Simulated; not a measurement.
The caesium ion Cs24+, configuration [Ar] 3d10 4s2 5p1 (not the ground configuration).

Method: Dirac Kohn-Sham, PBE, spin-unpolarised, spherical densities, finite nucleus; open shells fill j = l - 1/2 first; Fermi nuclear charge, rms radius 4.8041 fm; computed with a radial shooting solver on a logarithmic mesh with Libxc functionals.

Energy parts (eV):
total: -204345.56
kinetic: 218041.96
electron-nucleus: -472464.04
Hartree: 54591.06
exchange-correlation: -4514.54

Orbitals (lengths in bohr, moments of r in powers of bohr):
orbital  occ.  eigenvalue (eV)  <1/r>
1s1/2       2        -36549.94  59.40
2s1/2       2        -6371.941  13.94
2p1/2       2        -6044.111  13.92
2p3/2       4        -5690.472  12.75
3s1/2       2        -1884.860  5.068
3p1/2       2        -1748.414  4.985
3p3/2       4        -1678.305  4.697
3d3/2       4        -1441.397  4.565
3d5/2       6        -1426.216  4.491
4s1/2       2        -838.3622  2.359
4p1/2       0        -784.6366  2.294
4p3/2       0        -764.2710  2.205
5s1/2       0        -475.2060  1.360
5p1/2       1        -450.4560  1.327
5p3/2       0        -441.7276  1.288

The highest occupied level is 5p1/2 at -450.46 eV. The configuration is held as typed, so some empty levels lie below it. Summed over all electrons, <r^2> = 3.881 bohr^2, which gives a Langevin (diamagnetic) susceptibility term of -3.07 x 10^-6 cm^3/mol.

Time and hardware: the run behind this needed 0.1 s on one thread (processor not recorded).
